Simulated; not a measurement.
Species: Sr4+. Configuration: [Ar] 3d10 4s2 4p4.

Calculated with a radial shooting solver on a logarithmic mesh with Libxc functionals: scalar-relativistic Kohn-Sham, PBEsol, spin-unpolarised, spherical densities, point nucleus.

Energy parts (hartree):
total: -3173.26153
kinetic: 3254.04765
electron-nucleus: -7586.01870
Hartree: 1260.28896
exchange-correlation: -101.57943

Orbitals (lengths in bohr, moments of r in powers of bohr; <r^-3> diverges for s and p1/2):
orbital  occ.  eigenvalue (hartree)  <r^-3>
1s          2             -587.0876       -
2s          2             -81.03398       -
2p          6             -72.22117    1802
3s          2             -14.00184       -
3p          6             -11.15694   279.6
3d         10              -6.45544   35.42
4s          2              -3.09198       -
4p          4              -2.37516   37.57
4d          0              -1.35988   3.143
5s          0              -1.13795       -

The highest occupied level is 4p at -64.631 eV. The density falls to 0.001 e/bohr^3 at r = 2.99 bohr. For comparison, the ionisation energy in NIST's Atomic Spectra Database is 71 eV (semi-empirical). In exact Kohn-Sham theory the highest level is minus the ionisation energy, but local and semilocal functionals leave it too shallow, through self-interaction and a potential that decays too fast; potentials with the right tail come closer.

Beside tabulated values, note that spin-unpolarised runs miss the spin-polarisation part of the exchange energy of open shells.

Run time: the calculation behind this took 0.11 s of wall time on one thread (processor not recorded).
